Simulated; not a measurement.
Calculated with an electronic-structure code (gas phase, PBE0-D4/def2-TZVP geometries, no zero-point term in ΔE). CBS: MP2 limit from def2 TZ/QZ plus the TZ coupled-cluster correction, frozen cores. This one scheme is used for every species. Functionals use def2-TZVPP. Each species was taken in one conformer, which may not be the lowest.

Reaction (ligand exchange at a B–C bond): `CBC` + dimethylamine → `CBN(C)C` + CH₄

`CBC`:

Z-matrix (Å, degrees):
```
C
B 1 1.558
H 1 1.093 2 113.7
H 1 1.102 2 105.5 3 114.6
H 1 1.092 2 115.1 3 -128.0
C 2 1.557 1 123.5 3 143.0
H 2 1.204 1 118.3 3 -36.9
H 6 1.102 2 105.4 1 -101.6
H 6 1.093 2 113.8 1 143.8
H 6 1.093 2 115.0 1 15.7
```

`CNC`:

Z-matrix (Å, degrees):
```
C
N 1 1.445
H 1 1.094 2 109.4
H 1 1.092 2 110.0 3 117.9
H 1 1.104 2 114.0 3 -120.2
C 2 1.445 1 112.8 3 65.3
H 2 1.011 1 109.8 3 -171.9
H 6 1.104 2 114.0 1 54.9
H 6 1.094 2 109.4 1 -65.3
H 6 1.092 2 110.0 1 176.8
```

`CBN(C)C`:

Cartesian coordinates in Å:
```
C 1.384 -1.206 1.142
B 0.483 -0.945 -0.117
N -0.306 0.185 -0.332
C -1.110 0.349 -1.522
C -0.427 1.308 0.567
H 1.086 -2.149 1.615
H 2.421 -1.359 0.823
H 1.384 -0.434 1.913
H 0.451 -1.775 -0.989
H -0.990 -0.517 -2.171
H -0.814 1.248 -2.075
H -2.171 0.454 -1.267
H 0.186 1.162 1.453
H -0.111 2.236 0.076
H -1.468 1.442 0.885
```

CH₄:

Z-matrix (Å, degrees):
```
C
H 1 1.090
H 1 1.090 2 109.5
H 1 1.090 2 109.5 3 -120.0
H 1 1.090 2 109.5 3 120.0
```

Question: Is it downhill or uphill in electronic energy at CCSD(T)/CBS, and by how much? (Best estimate.)

Answer: The calculation gave: Downhill: ΔE = -152.6 kJ/mol.

Question: What do these levels give: LDA (SPW92), r2SCAN-D4, B97M-V, BHLYP, LC-ωPBE, CCSD/def2-TZVPP? (An estimate is asked.)

Answer: Computed: LDA (SPW92) -162.5, r2SCAN-D4 -150.6, B97M-V -147.1, BHLYP -145.2, LC-ωPBE -145.0, CCSD/def2-TZVPP -150.5 kJ/mol.

Question: What do rigid-rotor, harmonic-oscillator terms from PBE0-D4/def2-TZVP frequencies (298.15 K, 1 bar) make of the CCSD(T)/CBS value? (Estimate.)

Answer: Computed: ΔZPE = +2.6 kJ/mol, ΔH = -149.4 kJ/mol, ΔS = -35 J/(mol·K), ΔG = -139.1 kJ/mol.

Largest T1 diagnostic among the species: 0.012.

At CCSD(T), def2-SVP lies −14.3 kJ/mol from the extrapolated value and def2-TZVPP −2.1 kJ/mol. The D4 term adds −6.7 kJ/mol with B3LYP and −3.9 kJ/mol with PBE0; it sums over pairs of atoms, weighted by their polarisabilities, and B3LYP, whose exchange is more repulsive, gets the larger term.

B3LYP here is the variant with VWN-RPA as its local correlation; programs differ in this.

Wall-clock times of runs on species here (5 to 15 atoms): CCSD(T)/def2-SVP single point (4 runs), 0.2 to 18 s each on 2 threads; PBE0-D4/def2-TZVPP single point (4 runs), 0.25 to 5.5 s each on 2 threads; LC-wPBE/def2-TZVPP single point, 6.5 s on 2 threads; B97M-V/def2-TZVPP single point (4 runs), 1 to 15 s each on 2 threads; PBE0-D4/def2-TZVP relaxation (4 runs), 0.85 to 59 s each on 2 threads, plus one NVIDIA H100 GPU for one of the runs; PBE0-D4/def2-TZVP vibrational analysis (4 runs), 1.7 s to 2.1 min each on 2 threads, plus one NVIDIA H100 GPU for one of the runs. The processor wasn't recorded. Some GPUs were shared, and the program was a development build.
